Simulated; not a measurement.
The numbers below are computed, except where a source is named.
Fractional charge and spin in the 6p shell of mendelevium: the spin-up occupation runs from 2 to 3 and the spin-down occupation from 2 to 3; the fullest corner is Md, [Hg] 5f(up 6.5, down 6.5) 7s2 6p(up 3, down 3). Level of theory: scalar-relativistic Kohn-Sham, BLYP, spin-polarised, spherical densities, point nucleus (a radial shooting solver on a logarithmic mesh with Libxc functionals). Energy (eV) above the fullest corner. The planes named below are the two flat planes that join the four corners, with an edge along up + down = one added electron.

\begin{tabular}{lrrrrr}
down \ up & 2 & 2.25 & 2.5 & 2.75 & 3 \\ \hline
2 & 71.921 & 60.364 & 49.549 & 39.461 & 30.087 \\
2.25 & 60.364 & 49.592 & 39.546 & 30.212 & 21.575 \\
2.5 & 49.549 & 39.546 & 30.254 & 21.657 & 13.738 \\
2.75 & 39.461 & 30.212 & 21.657 & 13.778 & 6.554 \\
3 & 30.087 & 21.575 & 13.738 & 6.554 & 0.000 \\
\end{tabular}

Corners above the fullest one (they belong to Md+ and the next ion): (up 3, down 2) 30.087 eV, (up 2, down 3) 30.087 eV, (up 2, down 2) 71.921 eV. With half an added electron in each spin the energy lies 0.168 eV from the planes, and with half an added electron in spin up alone -1.455 eV. The planes are only a guide here: the flat-plane condition holds for ground states with one frontier orbital, while this shell lies below other occupied shells, so the corners above the fullest one are inner-hole states and not the ground states of those ions.

Run times: 15 timed runs behind this took 0.5 to 0.56 s of wall time each (median 0.52 s), on one thread (processor not recorded).
